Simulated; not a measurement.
Br4+, configuration [Ar] 3d10 4s2 4p1 (the NIST ground configuration).

Calculated with a radial shooting solver on a logarithmic mesh with Libxc functionals: Dirac Kohn-Sham, PBEsol, spin-unpolarised, spherical densities, point nucleus; open shells are shared between the two j in proportion to 2j + 1.

Energy parts (eV):
| part | energy |
|---|---|
| total | -70766.623 |
| kinetic | 72565.281 |
| electron-nucleus | -169312.421 |
| Hartree | 28399.102 |
| exchange-correlation | -2418.585 |

Orbitals (lengths in bohr, moments of r in powers of bohr; <r^-3> diverges for s and p1/2; r(max) is where P^2 peaks):
| orbital | occ. | eigenvalue (eV) | <r^-3> | r(max) | <r^4> | small-component weight |
|---|---|---|---|---|---|---|
| 1s1/2 | 2 | -13359.00 | - | 0.02793 | 0.00001563 | 1.61e-02 |
| 2s1/2 | 2 | -1785.698 | - | 0.1594 | 0.003105 | 3.18e-03 |
| 2p1/2 | 2 | -1613.985 | - | 0.1252 | 0.002136 | 3.17e-03 |
| 2p3/2 | 4 | -1566.520 | 1298 | 0.1285 | 0.002310 | 3.10e-03 |
| 3s1/2 | 2 | -291.5835 | - | 0.4843 | 0.1939 | 7.67e-04 |
| 3p1/2 | 2 | -231.8447 | - | 0.4753 | 0.2222 | 7.17e-04 |
| 3p3/2 | 4 | -224.9891 | 189.2 | 0.4840 | 0.2389 | 6.96e-04 |
| 3d3/2 | 4 | -121.1946 | 24.06 | 0.4283 | 0.3750 | 5.78e-04 |
| 3d5/2 | 6 | -120.0981 | 23.27 | 0.4310 | 0.3847 | 5.73e-04 |
| 4s1/2 | 2 | -67.3551 | - | 1.349 | 9.693 | 1.46e-04 |
| 4p1/2 | 0.333333 | -52.8845 | - | 1.483 | 15.26 | 1.20e-04 |
| 4p3/2 | 0.666667 | -52.0584 | 23.00 | 1.505 | 16.09 | 1.18e-04 |
| 4d3/2 | 0 | -31.3906 | 2.082 | 1.938 | 49.96 | 7.46e-05 |
| 4d5/2 | 0 | -31.2968 | 2.030 | 1.945 | 50.57 | 7.43e-05 |
| 5s1/2 | 0 | -27.3062 | - | 3.091 | 183.7 | 4.95e-05 |

The highest occupied level is 4p3/2 at -52.058 eV. For comparison, the ionisation energy in NIST's Atomic Spectra Database is 59.60 eV (measured). In exact Kohn-Sham theory the highest level is minus the ionisation energy, but local and semilocal functionals leave it too shallow, through self-interaction and a potential that decays too fast; potentials with the right tail come closer.

Beside tabulated values, note that spin-unpolarised runs miss the spin-polarisation part of the exchange energy of open shells.

Cost: the run behind this took 0.13 s of wall time on one thread of Intel Xeon Platinum 8375C. The host was shared, so the time is rough.
